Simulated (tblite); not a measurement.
Task: Write Cartesian coordinates for `S=P(C)(C=C)C=C` as optimised with GFN2-xTB.

Result: 
```
atom  x, y, z in Å
C1     2.3496   -1.1312   -0.1175
C2     1.4838   -0.2858    0.4125
P3    -0.0585    0.1208   -0.4690
C4    -0.0538    1.9630   -0.4744
S5    -0.2835   -0.7065   -2.2036
C6    -1.3285   -0.2814    0.7746
C7    -2.3186   -1.1024    0.4728
H8     3.2712   -1.4071    0.3690
H9     2.1476   -1.5778   -1.0805
H10    1.6351    0.1866    1.3748
H11   -1.0181    2.3051   -0.8493
H12    0.7294    2.2969   -1.1545
H13    0.1224    2.3647    0.5213
H14   -1.2155    0.1703    1.7518
H15   -3.0873   -1.3752    1.1776
H16   -2.3829   -1.5310   -0.5170
```

Orientation and origin are arbitrary. Atoms count from 1 in this order. Of the pairs four or more bonds apart, S5···H9 is among the closest relative to their van der Waals radii: 2.82 Å, 94 % of the sum of Bondi's values. P3 (phosphorus bonded to 3 C and S) is distorted tetrahedral (angles from 102.1° to 115.9°).

Bonds between heavy atoms (Å): C1=C2 1.321, C2–P3 1.822, P3–C4 1.842, P3=S5 1.935, P3–C6 1.822, C6=C7 1.321.

The geometry is computed with GFN2-xTB (gas phase).

Point group: near Cs, missed by 0.10 Å at most; the miss may be what the optimiser left on a soft mode. Its GFN2-xTB frequencies are all real (lowest 58 cm⁻¹). One conformer, not necessarily the lowest (C1–C2–P3–C4 -129°, C2–P3–C6–C7 -126°). 2 starts were optimised and ended at 0.00 and 0.53 kcal/mol (GFN2-xTB); the lowest of these is shown.

Wall times with 16 atoms in the input: GFN2-xTB harmonic vibrations run, 0.55 s; GFN2-xTB geometry optimisation, 0.75 s. They ran on one thread of Arm Neoverse V1. The times give a sense of scale, and aren't a controlled comparison. The hosts were shared with other jobs.
